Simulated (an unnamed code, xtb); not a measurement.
C6H6BN: 10 structures ranked

10 gas-phase structures of C6H6BN, from a drawn sample of its isomers (lower ones may exist). Each was relaxed with GFN2-xTB:

A. `BC1=CC=C[C@@H]1C#N`, a singlet
B. `BC1=CC=C(C#N)C1`, a singlet
C. a singlet given by its coordinates
D. `BC1=C[C@@H](C#N)C=C1`, a singlet
E. `BC1=C(C#N)C=CC1`, a singlet
F. `BC1=C(C#N)CC=C1`, a singlet
G. `BC1=CCC=C1C#N`, a singlet
H. a singlet given by its coordinates
I. `B[C@@H]1C=CC=C1C#N`, a singlet
J. `BC1=CC(C#N)=CC1`, a singlet

C (Å):

```tsv
atom	x (Å)	y (Å)	z (Å)
C	-0.6205	-0.4813	-1.3780
C	-1.0133	0.8253	-0.8491
C	0.1762	1.4913	-0.4890
C	1.2657	0.6636	-0.7817
C	2.6189	1.0028	-0.6153
C	0.7873	-0.5397	-1.3108
B	-1.0194	0.6958	-2.5635
N	3.7226	1.2791	-0.4670
H	-0.1426	1.1978	-3.1490
H	-2.0730	0.5816	-3.0614
H	-1.2580	-1.3458	-1.4355
H	-1.9852	1.0719	-0.4599
H	0.2443	2.4900	-0.0955
H	1.4006	-1.3548	-1.6515
```

Close contacts (Å): C1–C2 1.46, C1–C6 1.41, C1–B7 1.72, C2–C3 1.41, C2–B7 1.72, C3–C4 1.40, C4–C5 1.40, C4–C6 1.40, C5–N8 1.15, C1–H11 1.08, C2–H12 1.08, C3–H13 1.08, C6–H14 1.08, B7–H9 1.17, B7–H10 1.17.

H (Å):

```xyz
14

C     0.2634    0.7496   -2.0845
C     0.0202    1.2049   -3.3892
C     1.2079   -0.2259   -1.7287
C     1.4117   -0.1880   -0.3458
C     0.6201    0.7954    0.1993
C    -0.1741    1.4060   -0.8321
B    -1.3602    0.3725   -1.2844
N    -0.1403    1.5893   -4.4583
H    -2.2952    0.8273   -1.8204
H    -1.3866   -0.7087   -0.8432
H     1.6858   -0.8988   -2.4190
H     2.0637   -0.8478    0.1972
H     0.5370    1.0383    1.2429
H    -0.4625    2.4443   -0.7990
```

Close contacts (Å): C1–C2 1.40, C1–C3 1.40, C1–C6 1.48, C1–B7 1.85, C2–N8 1.15, C3–C4 1.40, C4–C5 1.38, C5–C6 1.44, C6–B7 1.64, C3–H11 1.08, C4–H12 1.07, C5–H13 1.07, C6–H14 1.08, B7–H9 1.17, B7–H10 1.17.

Q: Which do you expect lowest at r2SCAN-D4/def2-SVP, and how would the others follow?

A: Calculated order at r2SCAN-D4/def2-SVP: B (0.0), C (9.0), E (9.7), J (9.9), F (17.5), H (18.4), G (21.8), I (36.5), A (39.5), D (60.4) kJ/mol. Less than 1 kcal/mol parts C and E; E and J; F and H; H and G; I and A, so the order within those pairs means little.

Energies above the lowest of each column, in kJ/mol; the last columns are at PBE0-D3(BJ)/def2-SVP geometries and were run for some of them only (a dash: not run or not comparable):

```csv
structure,GFN2-xTB,HF/STO-3G,r2SCAN-D4/def2-SVP,PBE0-D3(BJ)/def2-SVP,CCSD(T)/def2-SVP + ΔMP2/def2-TZVPP
B,0.0,0.0,0.0,0.0,0.0
C,13.7,70.8,9.0,4.5,11.9
E,6.3,3.5,9.7,8.7,6.8
J,8.7,0.1,9.9,7.3,5.2
F,11.1,7.7,17.5,16.3,12.6
H,13.6,74.5,18.4,14.5,18.9
G,18.3,4.4,21.8,–,–
I,22.1,34.0,36.5,–,–
A,24.4,27.4,39.5,–,–
D,39.5,36.3,60.4,–,–
```

Every level run on B puts it lowest or level with the lowest. CCSD(T)/def2-SVP + ΔMP2/def2-TZVPP orders those it was run on as B (0.0), J (5.2), E (6.8), C (11.9), F (12.6), H (18.9) kJ/mol. Less than 1 kcal/mol parts J and E; C and F, so the order within those pairs means little. Flexible structures stand in one conformer each, not always the lowest. Frequencies (GFN2-xTB) were run for B, C, E, F, H, J alone. ΔMP2 is the change of the MP2 energy from the smaller to the larger basis.

Over these structures GFN2-xTB departs from r2SCAN-D4/def2-SVP by 6.2 kJ/mol on average once a common shift is removed. The r2SCAN-D4/def2-SVP energy: about 1.9 s on a shared host (unnamed code).

Hardware for the timed runs behind this: 2 threads of Intel Xeon 6975P-C (Granite Rapids). The machines were shared with other jobs. The unnamed code was a development build.
